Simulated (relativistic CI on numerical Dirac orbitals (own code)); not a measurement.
## Rf⁸¹⁺: computed level list

Method of calculation: Dirac-Coulomb-Breit CI, KLI orbitals optimised for each configuration, QED by a radiative potential, unscaled Slater integrals (own radial code, finite nucleus).

CI space (outside the closed core [Ne]): 3s2 3p6 3d5, 3s2 3p5 3d6, 3s2 3p4 3d7, 3s 3p6 3d6, 3p6 3d7, 3s 3p5 3d7, 3s2 3p6 3d4 4s, 3s2 3p6 3d4 4p, 3s2 3p4 3d6 4s, 3s2 3p6 3d4 4d, 3s2 3p5 3d5 4s, 3s2 3p6 3d4 4f, 3s2 3p4 3d6 4p, 3s2 3p5 3d5 4p, 3s2 3p6 3d3 4s2, 3s 3p5 3d6 4s, 3s2 3p6 3d3 4s 4p, 3s 3p5 3d6 4p, 3s2 3p6 3d4 5s, 3s2 3p5 3d4 4s2, 3p6 3d6 4s, 3p6 3d5 4s2. Levels of other configurations are missing.

```tsv
No.	Configuration	Term	J	E (eV)	%	Next component (%)	jj configuration (%)
41	3s2 3p6 3d5	2G	9/2	1071.89	45	21 4F	3d3/2 3d5/2^4 (100)
42	3s2 3p6 3d5	2D	5/2	1080.00	52	23 2F	3d3/2 3d5/2^4 (99)
43	3s2 3p6 3d5	2G	7/2	1085.77	44	37 2F	3d3/2 3d5/2^4 (100)
44	3s2 3p6 3d5	2S	1/2	1094.69	40	33 2P	3d3/2 3d5/2^4 (99)
45	3s2 3p6 3d5	2D	3/2	1122.00	72	14 2P	3d3/2 3d5/2^4 (99)
46	3p5 3d6(5D)	6F°	11/2	1177.28	46	20 2H°	3p3/2^3 3d3/2^3 3d5/2^3 (99)
47	3p5 3d6(5D)	6F°	9/2	1180.87	37	19 4F°	3p3/2^3 3d3/2^3 3d5/2^3 (99)
48	3p5 3d6(3G)	4H°	13/2	1182.59	67	23 4I°	3p3/2^3 3d3/2^3 3d5/2^3 (100)
49	3p5 3d6(3H)	4I°	15/2	1193.02	64	36 2K°	3p3/2^3 3d3/2^3 3d5/2^3 (100)
50	3p5 3d6(3P)	4P°	5/2	1193.64	24	17 2F°	3p3/2^3 3d3/2^3 3d5/2^3 (99)
51	3p5 3d6(3F)	2D°	3/2	1194.06	30	26 4F°	3p3/2^3 3d3/2^3 3d5/2^3 (100)
52	3p5 3d6(3F)	4F°	7/2	1194.38	32	20 6D°	3p3/2^3 3d3/2^3 3d5/2^3 (100)
53	3p5 3d6(5D)	6D°	9/2	1196.55	23	21 4F°	3p3/2^3 3d3/2^3 3d5/2^3 (99)
54	3p5 3d6(3G)	2F°	7/2	1199.84	35	18 4D°	3p3/2^3 3d3/2^3 3d5/2^3 (100)
55	3p5 3d6(3H)	2I°	13/2	1206.06	46	43 4H°	3p3/2^3 3d3/2^3 3d5/2^3 (100)
56	3p5 3d6(3P)	4P°	1/2	1208.71	35	25 4D°	3p3/2^3 3d3/2^3 3d5/2^3 (99)
57	3p5 3d6(3G)	4G°	11/2	1208.90	41	26 4H°	3p3/2^3 3d3/2^3 3d5/2^3 (100)
58	3p5 3d6(1F)	2G°	9/2	1210.51	33	28 4F°	3p3/2^3 3d3/2^3 3d5/2^3 (100)
59	3p5 3d6(3D)	2P°	3/2	1213.43	25	25 4D°	3p3/2^3 3d3/2^3 3d5/2^3 (99)
60	3p5 3d6(3P)	4D°	7/2	1217.29	30	17 2F°	3p3/2^3 3d3/2^3 3d5/2^3 (99)
61	3p5 3d6(3P)	4D°	5/2	1225.72	20	17 2F°	3p3/2^3 3d3/2^3 3d5/2^3 (99)
62	3p5 3d6(3F)	4G°	9/2	1231.26	36	33 2G°	3p3/2^3 3d3/2^3 3d5/2^3 (100)
63	3p5 3d6(5D)	4D°	5/2	1233.65	42	14 4P°	3p3/2^3 3d3/2^3 3d5/2^3 (99)
64	3p5 3d6(1S)	2P°	3/2	1233.68	33	26 4D°	3p3/2^3 3d3/2^3 3d5/2^3 (99)
65	3p5 3d6(1G)	2H°	11/2	1241.70	59	25 4G°	3p3/2^3 3d3/2^3 3d5/2^3 (100)
66	3p5 3d6(1F)	2F°	7/2	1243.17	41	23 2G°	3p3/2^3 3d3/2^3 3d5/2^3 (100)
67	3p5 3d6(1F)	2F°	5/2	1246.29	26	21 2D°	3p3/2^3 3d3/2^3 3d5/2^3 (99)
68	3p5 3d6(1D)	2F°	7/2	1247.22	24	24 4D°	3p3/2^3 3d3/2^3 3d5/2^3 (99)
69	3p5 3d6(3P)	2D°	3/2	1250.02	41	15 4P°	3p3/2^3 3d3/2^3 3d5/2^3 (100)
70	3p5 3d6(3D)	4P°	1/2	1253.25	33	27 4D°	3p3/2^3 3d3/2^3 3d5/2^3 (99)
```

Energies count from the lowest computed level; ° marks odd parity. Percentages are summed over parent terms; the parents shown are those of the largest component, closed shells are left out there. Filled j subshells are mostly left out of the jj labels.

The mean weight of the leading LS term, summed over parents, in these 30 levels is 39 %, and that of the leading jj configuration (from the same eigenvectors) 99 %, so jj coupling describes them better and the LS labels are nominal.

At this charge energies of transitions that change n are usually good to better than 1 %, and those within a shell (Δn = 0) to a few per cent.

LS names give the leading component of a level, which can be under half, so a name can repeat, a term be missing and a line seem to break the LS rules.

Run time: the run behind this needed 22 s (wall time) on one thread (processor not recorded).
